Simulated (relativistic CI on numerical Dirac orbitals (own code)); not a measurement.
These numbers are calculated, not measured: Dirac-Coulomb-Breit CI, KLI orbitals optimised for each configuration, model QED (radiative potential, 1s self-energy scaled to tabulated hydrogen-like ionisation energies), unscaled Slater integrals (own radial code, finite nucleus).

The strongest absorption lines from the ground level of an ion, among the configurations computed and to levels below about 29800 eV (vacuum wavelength in Å, gf): 0.5205 (1.1), 0.5236 (0.82), 0.5238 (1.3), 0.5239 (1.4), 0.5561 (0.66), 0.6879 (4.1), 0.6887 (1.3), 1.8168 (0.62).

**Question.** Which ion is it?
A. Fm XCIII
B. Fm XCV
C. Fm XCI
D. Lv CIX

**Answer.** A. Fm XCIII has 8 electrons and the ground level 2s2 2p4 3P_2; the strongest line goes to 2s2 2p3 3d 3D°_3. The pattern of lines fixes the number of electrons, and along that sequence the line energies rise steadily with the charge (about as its square where n changes within one kind of shell, about linearly where n is kept but much faster in heavy ions where fine structure, which grows about as Z⁴, sets the gap, and irregularly where shells cross), which fixes Z. Configurations outside the model, such as inner-shell arrays, can give stronger lines. At this charge energies of transitions that change n are usually good to better than 1 %, and those within a shell (Δn = 0) to a few per cent.

LS names give the leading component of a level, which can be under half, so a name can repeat, a term be missing and a line seem to break the LS rules.

Cost: the calculation behind this needed 0.71 s of wall time on one thread (processor not recorded).
